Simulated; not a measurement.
Species: the lawrencium ion Lr99+. Configuration: [He] 2s2. Method: scalar-relativistic Kohn-Sham, r2SCAN, spin-polarised, spherical densities, finite nucleus; meta-GGA in the generalised Kohn-Sham scheme; Fermi nuclear charge, rms radius 5.95 fm (estimated from 0.836 A^(1/3) + 0.57 fm); computed with a radial shooting solver on a logarithmic mesh with Libxc functionals.

Radial electron density D(r) = 4 pi r^2 rho(r):

```
   r/bohr * D(r) (the largest magnitude, 145, reaches the edge; | marks zero)
 0.000489 |     *
0.0005878 |       *
0.0007065 |         *
0.0008493 |            *
 0.001021 |              *
 0.001227 |                  *
 0.001475 |                      *
 0.001773 |                          *
 0.002131 |                               *
 0.002562 |                                     *
 0.003079 |                                          *
 0.003701 |                                               *
 0.004449 |                                                   *
 0.005348 |                                                      *
 0.006428 |                                                      *
 0.007726 |                                                    *
 0.009287 |                                               *
  0.01116 |                                       *
  0.01342 |                               *
  0.01613 |                       *
  0.01939 |                  *
   0.0233 |               *
  0.02801 |                *
  0.03367 |                 *
  0.04047 |                 *
  0.04865 |              *
  0.05848 |          *
  0.07029 |     *
  0.08449 | *
   0.1016 |*
   0.1221 *
   0.1467 *
```

D(r) has 2 maxima, at r = 0.00603, 0.0371 bohr, and minima at 0.0246 bohr, inside which lie 2.09 electrons.

Run time: the run behind this took 0.06 s on one thread (processor not recorded).
